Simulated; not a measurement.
Starting geometry of a relaxation: B4Si2, start arrangement: trigonal prism, atoms in the order B-B-B-Si-Si-B.

```xyz
6

B      1.0885     0.0000     0.9426
B      1.0885     0.0000    -0.9426
B     -0.5442     0.9426     0.9426
Si    -0.5442     0.9426    -0.9426
Si    -0.5442    -0.9426     0.9426
B     -0.5442    -0.9426    -0.9426
```
Charge 0, spin multiplicity 1.

**Question.** Where does a relaxation with B3LYP (VWN5)-D3(BJ)/def2-TZVP, restricted take it?

**Answer.** After 10 energy evaluations the energy has fallen by 80.7 kcal/mol and the atoms rearrange to a network that is three-dimensional, 7 bonds (2 B with 2 neighbours, 2 B with 3 neighbours, 2 Si with 2 neighbours). Against the start: No longer counted as bonds: B1–Si5 (1.89 → 2.58 Å), B2–Si4 (1.89 → 2.58 Å). The end point (C2v): minimum.

Final geometry:
```xyz
6

B      1.1559     0.4834     0.6065
B      1.1559    -0.4834    -0.6065
B     -0.3107     0.8146     1.0220
Si    -0.8452     1.1189    -0.8918
Si    -0.8452    -1.1189     0.8918
B     -0.3107    -0.8146    -1.0220
```

Another start of this set ends 13.7 kcal/mol lower at this level (planar, 9 bonds (2 B with 3 neighbours, 2 B with 4 neighbours, 2 Si with 2 neighbours); C2h). The multiplicity was held at 1; other spin states were not compared, and one may lie lower. Bonds are judged by distance (1.2 times the sum of covalent radii, 1.32 for bridging hydrogen, 1.5 where pieces are held stiffly; atoms across a flat four-ring of two O, N, S or halogen bridges, and doubly bridged s-block atoms, are not joined).
